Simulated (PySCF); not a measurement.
## Broadened absorption spectrum of GeH2Me(OSiMe3)

GeH2Me(OSiMe3), C₄H₁₄GeOSi.
Z-matrix (Å and degrees, PBE0-D3(BJ)/def2-SVP geometry), rows numbered from 1:
```
Ge
H   1  1.5450
H   1  1.5459  2  109.42
C   1  1.9388  2  112.21  3  -124.88
H   4  1.0997  1  110.85  2    62.01
H   4  1.0992  1  109.76  2   -58.39
H   4  1.0992  1  109.60  2  -177.72
O   1  1.7760  2  108.45  3   118.47
Si  8  1.6702  1  136.26  2   -71.10
C   9  1.8783  8  109.52  1   -61.55
C   9  1.8717  8  106.49  1   179.05
C   9  1.8779  8  109.79  1    59.27
H  10  1.1016  9  111.27  8  -177.30
H  10  1.1019  9  111.44  8    62.60
H  10  1.1015  9  110.69  8   -57.30
H  11  1.1012  9  110.61  8    59.60
H  11  1.1015  9  111.45  8   179.85
H  11  1.1012  9  110.73  8   -59.82
H  12  1.1019  9  111.47  8   -63.45
H  12  1.1014  9  110.90  8    56.78
H  12  1.1020  9  111.03  8   176.73
```

Method used: PySCF 2.14.0, density-fitted response routines, TDDFT B3LYP/def2-SVPD, vertical, gas phase, core orbitals frozen in the response. Relativistic effects, spin–orbit coupling among them, are left out although an element past zinc is present.

Computed states:

| state | E (eV) | f |
| --- | --- | --- |
| S1 | 6.75 | 0.020 |
| S2 | 7.00 | 0.042 |
| S3 | 7.00 | 0.0033 |
| S4 | 7.25 | 0.020 |
| S5 | 7.26 | 0.011 |
| S6 | 7.52 | 0.027 |
| S7 | 7.65 | 0.044 |
| S8 | 7.74 | 0.050 |
| S9 | 7.91 | 0.0096 |
| S10 | 7.94 | 0.0081 |
| S11 | 8.00 | 0.035 |
| S12 | 8.04 | 0.0008 |
| S13 | 8.12 | 0.067 |
| S14 | 8.20 | 0.0032 |
| S15 | 8.26 | 0.037 |

Each state is given a Gaussian of 0.4 eV full width at half maximum, with ε(max) = 2.175×10⁸ f / Δν̃ (Δν̃ the width in cm⁻¹). The width is an assumption, not a result. The curve ends short of the highest state used, and states not computed would add to its high-energy end.

(1) What does the envelope look like, and where are its maxima?

(2) On this curve, what absorbance would a 10⁻³ mol/L sample give at 193 nm over a 1 cm path?

(3) Coming from long wavelengths, where does ε first pass 100 L mol⁻¹ cm⁻¹?

Answers

(1) 
λ (nm), ε (L mol⁻¹ cm⁻¹) and a bar:
```
    161.9       8197 ##############################
    162.6       7867 #############################
    163.3       7443 ###########################
    164.1       6872 #########################
    164.8       6336 #######################
    165.5       5802 #####################
    166.2       5304 ###################
    166.9       4867 ##################
    167.7       4462 ################
    168.4       4197 ###############
    169.1       4014 ###############
    169.8       3906 ##############
    170.5       3860 ##############
    171.3       3869 ##############
    172.0       3914 ##############
    172.7       3982 ###############
    173.4       4060 ###############
    174.1       4137 ###############
    174.9       4209 ###############
    175.6       4247 ################
    176.3       4255 ################
    177.0       4226 ###############
    177.7       4157 ###############
    178.5       4029 ###############
    179.2       3878 ##############
    179.9       3695 ##############
    180.6       3486 #############
    181.3       3258 ############
    182.1       2981 ###########
    182.8       2732 ##########
    183.5       2481 #########
    184.2       2231 ########
    184.9       1988 #######
    185.7       1720 ######
    186.4       1498 #####
    187.1       1290 #####
    187.8       1097 ####
    188.5        921 ###
    189.3        741 ###
    190.0        604 ##
    190.7        485 ##
    191.4        384 #
    192.1        299 #
    192.9        221 #
    193.6        167 #
    194.3        124 
    195.0         91 
    195.7         66 
    196.5         45 
    197.2         31 
    197.9         22 
    198.6         15 
    199.3         10 
    200.1          6 
    200.8          4 
    201.5          3
```

Maxima: 176 nm (7.04 eV), ε about 4300, made up of S2 (64%) and S4 (15%) (ε in L mol⁻¹ cm⁻¹; maxima over ε = 5, shares over 10%). At its high-energy end, 7.66 eV, the curve is still rising (ε about 8200, from S6, S7 and S8).

(2) 193 nm is 6.424 eV, where ε is about 210 L mol⁻¹ cm⁻¹, so A = ε c l ≈ 0.21 (Beer–Lambert, with the gas-phase spectrum and the assumed width).

(3) At about 195 nm (6.37 eV), 0.39 eV below S1.

One conformer stands for the species.

Without π bonds the low states may be Rydberg-like; a valence basis with one diffuse set may place them up to an eV too high.

Timing: the TDDFT B3LYP/def2-SVPD run behind this (21 atoms in its input) took 63 s of wall time on 2 threads of Intel Xeon at 2.6 GHz, with a peak memory of 1.7 GiB. The host was shared with other jobs, which can slow a run.
